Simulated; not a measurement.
Reaction (ligand exchange at the Si–C bond): `BC(O)[SiH2]C` + `PS` → `C[SiH2]SP` + `BCO`

Calculated with an electronic-structure code (gas phase, PBE0-D4/def2-TZVP geometries, no zero-point term in ΔE). CBS: MP2 limit from def2 TZ/QZ plus the TZ coupled-cluster correction, frozen cores. This one scheme is used for every species. Functionals use def2-TZVPP. B3LYP here is the variant with VWN-RPA as its local correlation; programs differ in this. One conformer a species, not always the lowest. Close contacts that the SMILES don't draw, and that count in the energies: O···B 1.68 Å in `BCO`.

(1) Is it downhill or uphill in electronic energy at CCSD(T)/CBS, and by how much? (An estimate is asked.)

(2) What do these levels give: B3LYP-D4, ωB97X-V, PBE0, HF/def2-TZVPP, SCS-MP2/def2-TZVPP, MP2/def2-QZVPP? (An estimate is asked.)

Largest T1 diagnostic among the species: 0.012.

Results:

(1) Computed: Downhill: ΔE = -62.3 kJ/mol.

(2) The program gave: B3LYP-D4 -54.2, ωB97X-V -59.7, PBE0 -61.4, HF/def2-TZVPP -47.0, SCS-MP2/def2-TZVPP -66.4, MP2/def2-QZVPP -70.5 kJ/mol.

In def2-TZVPP, CCSD(T) changes the Hartree–Fock value by −15.2 kJ/mol (the triples alone add −3.4 kJ/mol) and MP2 changes it by −23.7 kJ/mol.

Wall-clock times of runs on species here (5 to 14 atoms): PBE0-D4/def2-TZVPP single point (4 runs), 1.1 to 3.9 s each; CCSD(T)/def2-TZVPP single point (4 runs), 4.2 s to 5.1 min each. They ran on 2 to 4 threads of Arm Neoverse V1 or Arm Neoverse V2. The hosts were shared with other jobs. The program was a development build.
